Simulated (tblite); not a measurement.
C5H2FNS (charge -1 and doublet state).
Bonds: N1–C2 (double), C2–C3, C3–S4 (aromatic), S4–C5 (aromatic), C5–C6 (aromatic), C6–C7 (aromatic), C7–F8, C3–C7 (aromatic). Hydrogens: H9 on C5; H10 on C6.
Bond orders are those of one Lewis drawing.

Computed with GFN2-xTB (tblite), gas phase: L-BFGS steps from a force-field or distance-geometry start until the largest atomic force falls under 0.01 eV/Å.

Step 20: E = -619.3428 eV
```
atom  x, y, z in Å  |  force x, y, z in eV/Å
N1      3.4049   -0.6759    0.3700    0.060  -0.027  -0.044
C2      2.2638   -0.5285    0.1695   -0.073   0.099   0.001
C3      0.9305   -0.3363   -0.0314    0.017  -0.005  -0.053
S4     -0.1494   -1.6680   -0.5194   -0.014  -0.053   0.110
C5     -1.5640   -0.6354   -0.3588    0.005  -0.119   0.013
C6     -1.2217    0.6413    0.0353   -0.056  -0.044  -0.138
C7      0.1379    0.8180    0.1554    0.009   0.020  -0.020
F8      0.6849    2.0552    0.3828    0.133   0.064   0.148
H9     -2.5315   -1.0902   -0.4025   -0.065  -0.011  -0.036
H10    -1.9465    1.4243    0.1764   -0.017   0.075   0.019
```

Step 21: E = -619.3466 eV
```
atom  x, y, z in Å  |  force x, y, z in eV/Å
N1      3.4092   -0.6769    0.3518   -0.090  -0.013  -0.059
C2      2.2641   -0.5283    0.1674    0.081   0.113   0.029
C3      0.9297   -0.3323   -0.0208    0.007  -0.075  -0.052
S4     -0.1484   -1.6684   -0.5003   -0.003  -0.116   0.074
C5     -1.5646   -0.6369   -0.3663    0.013  -0.072   0.039
C6     -1.2237    0.6397    0.0292   -0.003  -0.006  -0.100
C7      0.1339    0.8189    0.1657    0.056  -0.017  -0.059
F8      0.6866    2.0531    0.3929    0.089   0.092   0.151
H9     -2.5334   -1.0887   -0.4081   -0.058  -0.028  -0.042
H10    -1.9445    1.4242    0.1659   -0.093   0.123   0.019
```

Step 22: E = -619.3500 eV
```
atom  x, y, z in Å  |  force x, y, z in eV/Å
N1      3.4072   -0.6785    0.3389    0.231  -0.044  -0.027
C2      2.2656   -0.5228    0.1575   -0.227   0.141   0.024
C3      0.9292   -0.3273   -0.0181   -0.009  -0.126  -0.028
S4     -0.1469   -1.6739   -0.4749    0.001  -0.118   0.030
C5     -1.5641   -0.6413   -0.3727    0.019   0.014   0.076
C6     -1.2248    0.6372    0.0218    0.022   0.056  -0.050
C7      0.1304    0.8206    0.1756    0.118  -0.062  -0.117
F8      0.6918    2.0512    0.4091    0.007   0.065   0.128
H9     -2.5371   -1.0853   -0.4146   -0.023  -0.049  -0.047
H10    -1.9423    1.4246    0.1548   -0.139   0.123   0.010
```

Q: Estimate the geometry and energy of step 23. (The exact step hangs on the optimiser's Hessian estimate; all steps are aligned on step 22, rigid shifts and turns removed.)

A: E = -619.3528 eV, largest force 0.348 eV/Å
```
atom  x, y, z in Å  |  force x, y, z in eV/Å
N1      3.4142   -0.6798    0.3157   -0.309   0.037  -0.075
C2      2.2643   -0.5203    0.1592    0.339   0.049   0.064
C3      0.9278   -0.3268   -0.0090   -0.030  -0.110   0.005
S4     -0.1466   -1.6794   -0.4527   -0.013  -0.097   0.008
C5     -1.5637   -0.6434   -0.3794    0.005   0.073   0.111
C6     -1.2270    0.6373    0.0140    0.085   0.106  -0.003
C7      0.1287    0.8214    0.1841    0.068  -0.052  -0.145
F8      0.6945    2.0521    0.4243   -0.066  -0.029   0.096
H9     -2.5393   -1.0852   -0.4223    0.027  -0.038  -0.048
H10    -1.9439    1.4286    0.1434   -0.106   0.062  -0.013
```

The energy changes by -0.0027 eV. The first-order estimate −F·Δx gives -0.0056 eV and the mean of the old and new forces, exact on a quadratic surface, -0.0027 eV. The step makes an angle of 75° with the force vector and moves no atom by more than 0.024 Å.

The cost below is that of the whole relaxation. Hardware: one thread of an Arm Neoverse V2, on a shared host. Cost: 0.2 s wall.
